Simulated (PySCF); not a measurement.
Al(H)2(F)(OMe2) (C2H8AlFO), SMILES COC.[F][AlH2] (of its parts, which are bonded in the computed structure), neutral, multiplicity 1.

The structure is a stationary point at ωB97X-D3(BJ)/def2-SVP. The structure was generated by enumeration; whether it is a known compound was not checked.

Calculation: ωB97X-D3(BJ)/def2-SVP run with PySCF.

Frequencies are harmonic and unscaled.

```json
[
 {"mode": "1", "ν (cm⁻¹)": "50", "IR (km/mol)": "0.4", "moving atoms (share of kinetic energy)": "C 29 %, F 29 %, H 26 %, Al 15 %"},
 {"mode": "2", "ν (cm⁻¹)": "84", "IR (km/mol)": "1.2", "moving atoms (share of kinetic energy)": "H 50 %, O 35 %"},
 {"mode": "3", "ν (cm⁻¹)": "181", "IR (km/mol)": "5.8", "moving atoms (share of kinetic energy)": "F 41 %, C 26 %, H 22 %"},
 {"mode": "4", "ν (cm⁻¹)": "193", "IR (km/mol)": "0.2", "moving atoms (share of kinetic energy)": "H 94 %"},
 {"mode": "5", "ν (cm⁻¹)": "238", "IR (km/mol)": "3.0", "moving atoms (share of kinetic energy)": "C 31 %, H 24 %, F 19 %, O 17 %, Al 9 %"},
 {"mode": "6", "ν (cm⁻¹)": "247", "IR (km/mol)": "3.9", "moving atoms (share of kinetic energy)": "H 70 %, O 12 %, C 10 %"},
 {"mode": "7", "ν (cm⁻¹)": "325", "IR (km/mol)": "15.0", "moving atoms (share of kinetic energy)": "Al 39 %, C 30 %, H 20 %, O 9 %"},
 {"mode": "8", "ν (cm⁻¹)": "483", "IR (km/mol)": "37.1", "moving atoms (share of kinetic energy)": "O 31 %, H 29 %, C 26 %, Al 14 %"},
 {"mode": "9", "ν (cm⁻¹)": "507", "IR (km/mol)": "4.8", "moving atoms (share of kinetic energy)": "H 90 %"},
 {"mode": "10", "ν (cm⁻¹)": "581", "IR (km/mol)": "158.3", "moving atoms (share of kinetic energy)": "H 76 %, Al 16 %"},
 {"mode": "11", "ν (cm⁻¹)": "738", "IR (km/mol)": "381.9", "moving atoms (share of kinetic energy)": "H 80 %, F 12 %"},
 {"mode": "12", "ν (cm⁻¹)": "772", "IR (km/mol)": "157.5", "moving atoms (share of kinetic energy)": "H 59 %, F 28 %, Al 12 %"},
 {"mode": "13", "ν (cm⁻¹)": "831", "IR (km/mol)": "271.9", "moving atoms (share of kinetic energy)": "H 46 %, Al 32 %, F 22 %"},
 {"mode": "14", "ν (cm⁻¹)": "963", "IR (km/mol)": "51.7", "moving atoms (share of kinetic energy)": "C 51 %, O 26 %, H 23 %"},
 {"mode": "15", "ν (cm⁻¹)": "1128", "IR (km/mol)": "57.0", "moving atoms (share of kinetic energy)": "H 54 %, C 31 %, O 14 %"},
 {"mode": "16", "ν (cm⁻¹)": "1167", "IR (km/mol)": "1.2", "moving atoms (share of kinetic energy)": "H 82 %, C 18 %"},
 {"mode": "17", "ν (cm⁻¹)": "1208", "IR (km/mol)": "7.2", "moving atoms (share of kinetic energy)": "H 73 %, C 17 %, O 10 %"},
 {"mode": "18", "ν (cm⁻¹)": "1219", "IR (km/mol)": "116.6", "moving atoms (share of kinetic energy)": "O 40 %, C 30 %, H 29 %"},
 {"mode": "19", "ν (cm⁻¹)": "1293", "IR (km/mol)": "7.2", "moving atoms (share of kinetic energy)": "H 57 %, C 24 %, O 19 %"},
 {"mode": "20", "ν (cm⁻¹)": "1452", "IR (km/mol)": "2.1", "moving atoms (share of kinetic energy)": "H 90 %"},
 {"mode": "21", "ν (cm⁻¹)": "1471", "IR (km/mol)": "12.3", "moving atoms (share of kinetic energy)": "H 94 %"},
 {"mode": "22", "ν (cm⁻¹)": "1474", "IR (km/mol)": "8.2", "moving atoms (share of kinetic energy)": "H 96 %"},
 {"mode": "23", "ν (cm⁻¹)": "1479", "IR (km/mol)": "8.7", "moving atoms (share of kinetic energy)": "H 92 %"},
 {"mode": "24", "ν (cm⁻¹)": "1492", "IR (km/mol)": "19.6", "moving atoms (share of kinetic energy)": "H 96 %"},
 {"mode": "25", "ν (cm⁻¹)": "1500", "IR (km/mol)": "8.1", "moving atoms (share of kinetic energy)": "H 91 %"},
 {"mode": "26", "ν (cm⁻¹)": "1914", "IR (km/mol)": "312.6", "moving atoms (share of kinetic energy)": "H 96 %"},
 {"mode": "27", "ν (cm⁻¹)": "1939", "IR (km/mol)": "146.0", "moving atoms (share of kinetic energy)": "H 98 %"},
 {"mode": "28", "ν (cm⁻¹)": "3063", "IR (km/mol)": "16.0", "moving atoms (share of kinetic energy)": "H 97 %"},
 {"mode": "29", "ν (cm⁻¹)": "3067", "IR (km/mol)": "33.0", "moving atoms (share of kinetic energy)": "H 97 %"},
 {"mode": "30", "ν (cm⁻¹)": "3165", "IR (km/mol)": "30.9", "moving atoms (share of kinetic energy)": "H 90 %, C 10 %"},
 {"mode": "31", "ν (cm⁻¹)": "3169", "IR (km/mol)": "0.1", "moving atoms (share of kinetic energy)": "H 90 %, C 10 %"},
 {"mode": "32", "ν (cm⁻¹)": "3204", "IR (km/mol)": "1.8", "moving atoms (share of kinetic energy)": "H 90 %, C 10 %"},
 {"mode": "33", "ν (cm⁻¹)": "3230", "IR (km/mol)": "1.8", "moving atoms (share of kinetic energy)": "H 90 %, C 10 %"}
]
```
